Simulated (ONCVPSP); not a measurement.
**PBE ONCV dataset for silicon, scalar-relativistic all-electron reference.**

The input file (ONCVPSP 4.0.1):

```
# ATOM AND REFERENCE CONFIGURATION
# atsym  z   nc   nv     iexc    psfile
  Si 14.00    3    2        4      upf
#
#   n    l    f
    1    0    2.00
    2    0    2.00
    2    1    6.00
    3    0    2.00
    3    1    2.00
#
# PSEUDOPOTENTIAL AND OPTIMIZATION
# lmax
    2
#
#   l,   rc,      ep,       ncon, nbas, qcut
    0    1.80    0.00    3    6    4.10
    1    0.70    0.00    4    8    9.60
    2    1.80    0.12    5    9    4.60
#
# LOCAL POTENTIAL
# lloc, lpopt,  rc(5),   dvloc0
    4    5    0.60    0.00
#
# VANDERBILT-KLEINMAN-BYLANDER PROJECTORs
# l, nproj, debl
    0    1    0.30
    1    2    3.50
    2    2    2.90
#
# MODEL CORE CHARGE
# icmod, fcfact, rcfact
    3    5.25    1.35
#
# LOG DERIVATIVE ANALYSIS
# epsh1, epsh2, depsh
   -2.00    5.00    0.02
#
# OUTPUT GRID
# rlmax, drl
    6.00    0.01
#
# TEST CONFIGURATIONS
# ncnf
    4
# nvcnf
#   n    l    f
    2
    3    0    2.00
    3    1    1.00
#
    2
    3    0    2.00
    3    1    0.00
#
    2
    3    0    1.00
    3    1    0.00
#
    2
    3    0    1.00
    3    1    3.00
#
```

Command:

```bash
oncvpsp.x < Si.dat > Si.out
```

Output (shortened: citation, most of the input echo, consistency checks and plot data are left out):

```
[... start of the log left out ...]
Reference configufation results
  iterations    26
  all-electron total energy (Ha)   -2.89836820D+02

Begin loop to  construct optimized pseudo wave functions
and semi-local pseudopoentials for all angular momenta

Calculating optimized projector #   1

 for l=   0

    Fraction of norm inside rc  0.375305
    Optimizing pswf for qcut=   4.10 a_B^-1,  ecut=   8.39 Ha
    Residual kinetic energy error=  2.66D-04 Ha

    Energy error per electron        Cutoff
         Ha          eV             Ha
         0.01000     0.27211        4.68
         0.00100     0.02721        7.08
         0.00010     0.00272       13.86
         0.00001     0.00027       30.80

   Wellstate for l =  1  n =  4
     eigenvalue =   3.3500
     asymptotic potential =   3.8500
     half-point radius =  1.9566

Calculating optimized projector #   1

 for l=   1

    Fraction of norm inside rc  0.022531
    Optimizing pswf for qcut=   9.59 a_B^-1,  ecut=  45.94 Ha
    Residual kinetic energy error=  8.30D+00 Ha
 ERROR pspot:  first pseudo wave function has node,          program will stop
 ERROR pspot: try changing psp parameters for this l
```

The run stopped because the optimised pseudo-wave of the first projector has a node, so the radial equation cannot be inverted for a potential.

The run took about 3.3 s on one core of a shared server CPU.
